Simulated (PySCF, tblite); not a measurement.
Isomers of C9H11Cl. Calculated harmonic vibrations of the isolated species, GFN2-xTB (tblite), most abundant isotopes, no scaling. Errors from tens to a few hundred cm⁻¹ against measured bands are possible. One conformer each.

Electronic energies: PBE0/pcSseg-1 single points on the GFN2-xTB geometries (PySCF, gas phase).

```
                SMILES  electronic energy, lowest = 0 (kcal/mol)
    CCCC1=CC=C/C1=C/Cl                                       1.0
C=CC1=C[C@H](CCl)CC=C1                                       0.0
CCC#CC1=C[C@@H](Cl)CC1                                      12.3
```

**Question.** How do GFN2-xTB zero-point energies change the relative energies?

**Answer.** 
```json
{"SMILES": "C=CC1=C[C@H](CCl)CC=C1", "ZPE (kcal/mol)": "106.8", "of it from modes above 1550 cm⁻¹": "54.8", "electronic (kcal/mol)": "0.0", "with ZPE, lowest = 0 (kcal/mol)": "0.0", "lowest mode (cm⁻¹)": "48", "rings": "1"}
{"SMILES": "CCCC1=CC=C/C1=C/Cl", "ZPE (kcal/mol)": "107.2", "of it from modes above 1550 cm⁻¹": "54.8", "electronic (kcal/mol)": "1.0", "with ZPE, lowest = 0 (kcal/mol)": "1.4", "lowest mode (cm⁻¹)": "63", "rings": "1"}
{"SMILES": "CCC#CC1=C[C@@H](Cl)CC1", "ZPE (kcal/mol)": "106.8", "of it from modes above 1550 cm⁻¹": "53.0", "electronic (kcal/mol)": "12.3", "with ZPE, lowest = 0 (kcal/mol)": "12.3", "lowest mode (cm⁻¹)": "18", "rings": "1"}
```

The zero-point energies span 0.4 kcal/mol, from `C=CC1=C[C@H](CCl)CC=C1` to `CCCC1=CC=C/C1=C/Cl`. The order is unchanged.

**Question.** And how do the electronic energies of GFN2-xTB itself compare?

**Answer.** `C=CC1=C[C@H](CCl)CC=C1` 6.8; `CCCC1=CC=C/C1=C/Cl` 0.0; `CCC#CC1=C[C@@H](Cl)CC1` 7.5 kcal/mol, lowest = 0. Against the energies above, taken from the same isomer `C=CC1=C[C@H](CCl)CC=C1`, the largest difference is 11.6 kcal/mol.

Wall-clock times with 21 atoms in the input: PBE0/pcSseg-1 NMR shielding in PySCF (3 runs), 30 to 73 s each. They ran on one thread of AMD EPYC 9R45 or Arm Neoverse V1. Each time covers all that its run computed. The hosts were shared, so the times are rough.
